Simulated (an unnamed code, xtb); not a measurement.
Stretching the B1–H2 bond in BH5O (SMILES B.O) (multiplicity 1 held, fragments rigid). Energies count from the point at 1.199 Å.
Geometry at that point (charge 0, multiplicity 1):
```json
[
 {"atom": "B", "x (Å)": "0.8751", "y (Å)": "0.0707", "z (Å)": "0.3783"},
 {"atom": "H", "x (Å)": "1.2551", "y (Å)": "-1.0667", "z (Å)": "0.3823"},
 {"atom": "H", "x (Å)": "1.3918", "y (Å)": "0.7923", "z (Å)": "-0.4363"},
 {"atom": "H", "x (Å)": "0.6617", "y (Å)": "0.5639", "z (Å)": "1.4504"},
 {"atom": "O", "x (Å)": "-0.7315", "y (Å)": "-0.1139", "z (Å)": "-0.2325"},
 {"atom": "H", "x (Å)": "-0.6894", "y (Å)": "-0.4888", "z (Å)": "-1.1221"},
 {"atom": "H", "x (Å)": "-1.1429", "y (Å)": "0.7573", "z (Å)": "-0.3059"}
]
```

Unrestricted levels (U-) break spin symmetry where that is lower. Active spaces are followed from a long bond inwards. Levels need not reach the same state.

Cores are frozen in the correlated methods.

Codes used: the unnamed code with Gaussian orbitals; xtb for the GFN methods. Each number belongs to the level named beside it. The GFN methods have no spin term and hold the electronic entropy of 300 K.

Energies in kcal/mol.

```csv
R (Å),GFN2-xTB,U-CCSD/cc-pVDZ,U-CCSD(T)/cc-pVDZ,"CASSCF(2,2)/cc-pVDZ","SC-NEVPT2 on CASSCF(2,2)/cc-pVDZ","FIC-MRCISD+Q on CASSCF(2,2)/cc-pVDZ"
0.959,22.2,27.5,27.6,29.1,28.3,27.6
1.079,3.2,6.2,6.3,7.1,6.6,6.3
1.199,0.0,0.0,0.0,0.0,0.0,0.0
1.319,3.7,2.2,2.1,1.2,1.8,2.1
1.439,10.4,8.9,8.8,6.9,8.1,8.8
1.619,22.8,22.9,22.6,19.2,21.3,22.5
1.799,36.3,38.0,37.5,32.6,35.7,37.4
2.099,58.0,61.5,60.4,53.1,57.6,59.9
2.398,76.5,80.3,78.6,69.2,74.7,77.4
2.758,93.3,95.3,93.8,82.4,88.5,91.5
3.238,107.5,103.6,103.5,91.4,98.0,101.1
3.838,115.7,105.7,105.9,95.0,102.0,105.1
```

Doubts at one or more of the structures used: a spin-contaminated determinant (U-CCSD/cc-pVDZ, U-CCSD(T)/cc-pVDZ); T1 above 0.05 (U-CCSD/cc-pVDZ, U-CCSD(T)/cc-pVDZ).
